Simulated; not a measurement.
Reactions of BrF2H3Si2, SMILES `F[Si](F)([SiH3])Br`.

Computed with an electronic-structure code on PBE0-D4/def2-TZVP structures; ΔE is electronic, products minus reactants. CCSD(T)/CBS is the MP2 limit (def2-TZVPP, def2-QZVPP) plus CCSD(T) − MP2 in def2-TZVPP, frozen cores. This one scheme is used for every species. DFT in def2-TZVPP. def2 core potentials past Kr. For Br, Ge, In outer-core shells are correlated without core-valence functions, which leaves a few kJ/mol of doubt a bond. Scalar relativity is left out up to krypton. One conformer a species, not always the lowest.

```
                                                                             reaction  CCSD(T)/CBS(def2) (kJ/mol)
          `F[Si](F)([SiH3])Br` + `[Cl][Zn][Br]` → `F[Si](F)(Br)Br` + `[SiH3][Zn][Cl]`                          20
                   `F[Si](F)([SiH3])Br` + `C=NC=N` → `C=N/C=N/[SiH3]` + `F[SiH](F)Br`                           ?
                               `F[Si](F)([SiH3])Br` + H₂O → `O[Si](F)(F)[SiH3]` + HBr                         -17
                                 `F[Si](F)([SiH3])Br` + HBr → `F[Si](F)(Br)Br` + SiH₄                         -91
                               `F[Si](F)([SiH3])Br` + H–F → `F[Si](F)(F)[SiH3]` + HBr                         -54
                `F[Si](F)([SiH3])Br` + `BOC(C)=O` → `BO[Si](F)(F)Br` + `CC(=O)[SiH3]`                         -87
                                         `F[Si](F)([SiH3])Br` → `F[Si]F` + `[SiH3]Br`                         145
          `F[Si](F)([SiH3])Br` + `NC[O][InH2]` → `F[Si](F)(Br)[O][InH2]` + `NC[SiH3]`                        -204
`F[Si](F)([SiH3])Br` + `[OH][Ge][O][SiH3]` → `[SiH3][O][Ge][O][SiH3]` + `F[SiH](F)Br`                           ?
                             `F[Si](F)([SiH3])Br` + `BO` → `BO[SiH3]` + `F[SiH](F)Br`                           ?
```

Question: Fill in the missing values. (Best estimate.)

Answer: the program gave: `F[Si](F)([SiH3])Br` + `C=NC=N` → `C=N/C=N/[SiH3]` + `F[SiH](F)Br`: -41.9 kJ/mol; `F[Si](F)([SiH3])Br` + `[OH][Ge][O][SiH3]` → `[SiH3][O][Ge][O][SiH3]` + `F[SiH](F)Br`: -102.3 kJ/mol; `F[Si](F)([SiH3])Br` + `BO` → `BO[SiH3]` + `F[SiH](F)Br`: -84.7 kJ/mol.

Largest T1 diagnostic: 0.016, for `NC[O][InH2]`.

Wall-clock times of runs on species here (2 to 11 atoms): PBE0-D4/def2-TZVPP single point (25 runs), 0.15 to 10 s each on 2 to 4 threads, plus one NVIDIA H100 GPU for one of the runs; PBE0-D4/def2-TZVP vibrational analysis (23 runs), 0.8 s to 3.1 min each on 2 to 4 threads, plus one NVIDIA H100 GPU for 3 of the runs. They ran on various AMD EPYC, Arm Neoverse and Intel Xeon processors (where recorded). Some hosts and some GPUs were shared, so the times are rough. The program was a development build.
